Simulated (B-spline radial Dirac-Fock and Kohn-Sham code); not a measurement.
ΔSCF core binding energies without Breit or QED terms, calculated with a radial finite-basis atomic code.

A sound run for Pu²⁺, [Rn] 5f6: The ground state converged in 11 iterations, with total energy -29655.28435 Ha, virial ratio 1.80880 and highest orbital energy -20.18 eV. ΔSCF binding energies: K (1s) 122592.5 eV, L3 (2p3/2) 18135.8 eV, M5 (3d5/2) 3802.2 eV.

A second run, with one unsound setting: The ground state had not converged after 3 iterations, with total energy -29654.82666 Ha, virial ratio 1.80931 and highest orbital energy -9.78 eV. ΔSCF binding energies: K (1s) 122593.7 eV, L3 (2p3/2) 18137.0 eV, M5 (3d5/2) 3803.5 eV (not all states converged, so these are not final).

```
iter   energy (Ha)        error
   1   -29640.92447945  3.99e+00
   2   -29650.35926566  5.44e-01
   3   -29654.82665878  1.71e-01
```

Question: Which fault fits the second run best?
A. too few iterations
B. overfilled shell
C. nuclear radius in wrong units
D. too few quadrature points

Answer: A. The input had maxit = 3: maxit ends the run before self-consistency.
